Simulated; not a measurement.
Input (PBE0/def2-SVP):

Input:
```yaml
crystal:
  periodic: [false, false, false]
  atoms:
    - {symbol: Li, position_ang: [-0.00000000, -0.00000000, -2.02545249]}
    - {symbol: Cl, position_ang: [0.00000000, 0.00000000, 0.35743279]}
basis:
  gaussian:
    orbitals: def2-SVP
hamiltonian:
  xc: {name: PBE0}
total_charge: 1
magnetization: {spin_polarized: true, initial_magnetization: 1}
```

Output:

```
WARN dft: RAYON_NUM_THREADS=1 ignored (pool sized by the plan → 1); use --threads N
Functional definition: PBE0
integrals: 0.01 GiB planned
287 factors; integrals over basis functions are off by at most 4.3e-4 eV
mean field: 0.08 GiB planned
mean field evaluation 1: about -12709.2788 eV, gradient 1.8e1 eV
mean field evaluation 2: about -12710.3985 eV, gradient 1.1e1 eV
mean field evaluation 4: about -12710.9508 eV, gradient 2.8e-1 eV
mean field evaluation 8: about -12710.9576 eV, gradient 1.4e-3 eV
mean field evaluation 16: about -12710.9576 eV, gradient 1.6e-5 eV
mean field -12710.95758230 eV, -467.1190753531 hartree, gradient 1.6e-5 eV, S^2 0.752473; 1 other end points of the search recorded, 0 dependent functions left out
reference -12710.95763665 eV, -467.1190773504 hartree; 10, 9 occupied and 17, 18 virtual orbitals, 287 factors
Total energy: -12710.95763665 eV, -467.1190773504 hartree
```
